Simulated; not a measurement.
Task: These are the eigenvalues of the occupied orbitals of an atom or ion with whole-number occupations (hartree). All-electron calculation, scalar-relativistic Kohn-Sham, r2SCAN, spin-polarised, spherical densities, finite nucleus; meta-GGA in the generalised Kohn-Sham scheme; Fermi nuclear charge, rms radius of each element as measured or else 0.836 A^(1/3) + 0.57 fm. Program: a radial shooting solver on a logarithmic mesh with Libxc functionals.

| orbital | eigenvalue |
|---|---|
| 1s up | -4984.630 |
| 1s down | -4984.630 |
| 2s up | -956.9355 |
| 2s down | -956.9354 |
| 2p up | -776.2295 |
| 2p down | -776.2292 |
| 3s up | -247.2010 |
| 3s down | -247.1737 |
| 3p up | -197.6213 |
| 3p down | -197.5924 |
| 3d up | -158.5712 |
| 3d down | -158.5491 |
| 4s up | -65.73167 |
| 4s down | -65.71901 |
| 4p up | -49.52867 |
| 4p down | -49.52091 |
| 4d up | -34.58251 |
| 4d down | -34.57252 |
| 4f up | -19.30466 |
| 4f down | -19.28240 |
| 5s up | -15.20613 |
| 5s down | -15.13212 |
| 5p up | -10.09118 |
| 5p down | -9.98834 |
| 5d up | -5.03134 |
| 5d down | -4.90804 |
| 6s up | -2.39231 |
| 6s down | -2.29738 |
| 6p up | -1.18709 |
| 6p down | -1.12454 |
| 5f up | -0.43736 |
| 7s up | -0.36195 |
| 5f down | -0.32335 |

Which element is it, and in what charge state? The configuration may be excited. Open shells, if any, are filled with parallel spins first.

Result: Z = 98, californium, charge +1: Cf+ in [Rn] 5f10 7s1. The list shows which subshells hold electrons but not how many an open one holds; the 1s level, -4984.6 hartree, gives Z - s = 99.8 by -(Z - s)^2/2, which with screening and relativity narrows Z to a few neighbours, and the depths of the outer levels then fix element, charge and occupations together.

Cost: the calculation behind this needed 0.38 s of wall time on one thread (processor not recorded).
